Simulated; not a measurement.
`OCS[SiH2]S` + `CNC` → `CN(C)[SiH2]S` + `OCS`  (ligand exchange at the Si–S bond)

Gas-phase electronic energies from the program, PBE0-D4/def2-TZVP geometries. CBS: MP2 limit from def2 TZ/QZ plus the TZ coupled-cluster correction, frozen cores. DFT in def2-TZVPP. One conformer a species, not always the lowest.

`OCS[SiH2]S`:

Z-matrix (Å, degrees):
```
C
S 1 1.851
O 1 1.381 2 114.3
H 1 1.089 2 104.7 3 -117.9
H 1 1.096 2 107.5 3 126.6
Si 2 2.110 1 98.4 3 -86.0
H 3 0.967 1 108.1 2 67.1
S 6 2.160 2 109.8 1 56.1
H 6 1.486 2 112.8 1 -61.2
H 6 1.481 2 106.7 1 176.9
H 8 1.343 6 94.2 2 -132.5
```

`CNC`:

Cartesian coordinates in Å:
```
C -0.976 0.639 -0.316
N -0.347 -0.619 0.013
C 1.085 -0.507 0.161
H -2.060 0.514 -0.361
H -0.641 0.965 -1.306
H -0.749 1.454 0.393
H -0.751 -0.992 0.862
H 1.531 -0.242 -0.803
H 1.506 -1.468 0.465
H 1.403 0.257 0.891
```

`CN(C)[SiH2]S`:

```xyz
14

C     0.194   -0.440    1.553
N    -0.083   -0.457    0.136
C     1.002   -0.978   -0.660
Si   -1.249    0.600   -0.531
S    -0.770    2.699   -0.573
H    -0.674   -0.078    2.107
H     1.048    0.204    1.806
H     0.421   -1.452    1.909
H     0.727   -0.996   -1.717
H     1.237   -2.006   -0.359
H     1.923   -0.385   -0.557
H    -1.492    0.138   -1.919
H    -2.460    0.572    0.323
H     0.177    2.579   -1.518
```

`OCS`:

```xyz
7

O    -0.646    1.018   -0.302
C    -0.137   -0.139    0.312
S     1.642   -0.231    0.105
H    -1.604    1.012   -0.205
H    -0.286   -0.130    1.398
H    -0.595   -1.048   -0.093
H     1.626   -0.482   -1.214
```

| level | ΔE (eV) |
| --- | --- |
| PBE0-D4 | 0.24 |
| ωB97M-V | 0.14 |
| HF/def2-TZVPP | 0.02 |
| SCS-MP2/def2-TZVPP | 0.08 |
| CCSD/def2-TZVPP | 0.08 |
| CCSD(T)/def2-TZVPP | 0.11 |
| HF/def2-QZVPP | 0.00 |
| MP2/def2-QZVPP | 0.14 |

(1) What does CCSD(T)/CBS give? (Best estimate.)

Largest T1 diagnostic among the species: 0.012.

## Answers

(1) Computed: +0.15 eV. The listed levels differ from it by 0.09, -0.01, -0.13, -0.07, -0.07, -0.04, -0.15, -0.01 eV.

From PBE to PBE0 (25 % exact exchange), in def2-TZVPP and without D4, ΔE moves by −0.04 eV. In def2-TZVPP, CCSD(T) changes the Hartree–Fock value by +0.09 eV (the triples alone add +0.04 eV) and MP2 changes it by +0.11 eV.

CCSD(T)/CBS has its own doubt, a few kJ/mol and more with outer-core shells, so smaller differences from it don't rank the levels.

Wall-clock times of runs on species here (7 to 14 atoms): PBE0-D4/def2-TZVPP single point (4 runs), 1.2 to 4 s each on 2 to 4 threads; B97M-V/def2-TZVPP single point (2 runs), 3.3 to 5.5 s each on 2 threads; wB97M-V/def2-TZVPP single point (4 runs), 3.8 to 16 s each on 2 to 4 threads; PBE0-D4/def2-TZVP relaxation (4 runs), 11 to 42 s each on 2 to 4 threads; PBE0-D4/def2-TZVP vibrational analysis (2 runs), 35 to 67 s each on 2 threads; CCSD(T)/def2-TZVPP single point (4 runs), 12 s to 14 min each on 2 to 4 threads. They ran on Arm Neoverse V2 or Intel Xeon Platinum 8488C (where recorded). Some hosts were shared with other jobs. The program was a development build.
